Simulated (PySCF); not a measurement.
**Deuteron quadrupole couplings in `C#C[C@@H]1[SiH2]C[SiH2][C@@H](C)[SiH2]1`**

C₆H₁₄Si₃.
Cartesian coordinates in Å at the GFN2-xTB level; atoms count from 1:
```
atom  x, y, z in Å
C1     2.8746    1.3897   -0.9679
C2     2.3556    0.7249   -0.1159
C3     1.6954   -0.0747    0.8804
Si4    1.4118   -1.8390    0.1990
C5     0.1721   -1.7313   -1.2319
Si6   -1.4650   -0.8772   -0.7903
C7    -1.1103    0.8503   -0.0682
C8    -2.4091    1.5618    0.3020
Si9    0.0769    0.7899    1.4164
H10    3.3479    1.9727   -1.7002
H11    2.3495   -0.1408    1.7531
H12    0.8859   -2.6793    1.2842
H13    2.6913   -2.4007   -0.2614
H14    0.6399   -1.1974   -2.0587
H15   -0.0415   -2.7329   -1.5995
H16   -2.1969   -1.6828    0.2001
H17   -2.3091   -0.7492   -1.9915
H18   -0.6181    1.4394   -0.8497
H19   -3.0745    1.6332   -0.5570
H20   -2.2157    2.5696    0.6665
H21   -2.9327    1.0180    1.0853
H22   -0.5167    0.0315    2.5289
H23    0.3837    2.1513    1.8864
```

Level: PBE0/pcSseg-1 (PySCF, non-relativistic); Q(2H) = 0.00286 b; rigid geometry, the same for H and D, with no vibrational averaging.

**Question.** Rank these positions by the coupling χzz of a deuteron there, largest first.
A. H20 (methyl hydrogen)
B. H10 (alkyne hydrogen)
C. H15 (methylene hydrogen)
D. H23 (Si–H hydrogen)

**Answer.** B (268 kHz), C (219 kHz), A (210 kHz), D (105 kHz).

**Question.** Give the electric field gradient Vzz (the principal value of largest size), its asymmetry and the 2H coupling at each hydrogen.

**Answer.** 
| atom | bonded to | bond length (Å) | Vzz (au) | η | χzz (kHz) |
| --- | --- | --- | --- | --- | --- |
| H10 | C1 | 1.049 | 0.3989 | 0.01 | 268 |
| H11 | C3 | 1.093 | 0.3125 | 0.03 | 210 |
| H12 | Si4 | 1.470 | 0.1583 | 0.01 | 106 |
| H13 | Si4 | 1.471 | 0.1567 | 0.01 | 105 |
| H14 | C5 | 1.090 | 0.3203 | 0.01 | 215 |
| H15 | C5 | 1.088 | 0.3258 | 0.01 | 219 |
| H16 | Si6 | 1.472 | 0.1582 | 0.01 | 106 |
| H17 | Si6 | 1.474 | 0.1560 | 0.01 | 105 |
| H18 | C7 | 1.095 | 0.3063 | 0.03 | 206 |
| H19 | C8 | 1.089 | 0.3121 | 0.02 | 210 |
| H20 | C8 | 1.089 | 0.3120 | 0.02 | 210 |
| H21 | C8 | 1.088 | 0.3127 | 0.02 | 210 |
| H22 | Si9 | 1.471 | 0.1576 | 0.01 | 106 |
| H23 | Si9 | 1.473 | 0.1562 | 0.02 | 105 |

**Question.** Average by the element that carries the hydrogen.

**Answer.** on C: 218 kHz over 8 positions, mean bond length 1.085 Å; on Si: 106 kHz over 6 positions, mean bond length 1.472 Å.

**Question.** How does χzz go with the bond length over the 8 C–H bonds?

**Answer.** A straight-line fit has a slope of -13.6 kHz for each 0.01 Å, with a correlation coefficient of -0.99, over lengths from 1.049 to 1.095 Å. The longer bonds have the smaller couplings here.

**Question.** Give the 2H NMR doublet splittings at H20 for a magnetic field along the z, y and x axes of the gradient: 3χ/2, 3χ(1 + η)/4, 3χ(1 − η)/4.

**Answer.** With |χ| = 209.6 kHz and η = 0.023: 314, 161 and 154 kHz, to first order and without motion.

Geometry: GFN2-xTB, one conformer, isolated molecule. GFN2-xTB bond lengths can be off by several hundredths of an ångström, more for odd bonds, and the gradients follow them. A larger basis could move these couplings by a tenth or more.

Run time: the PBE0/pcSseg-1 NMR shielding run behind this (23 atoms in its input) took 73 s of wall time on one thread of Arm Neoverse V1, with a peak memory of 1.1 GiB. The host was shared with other jobs.
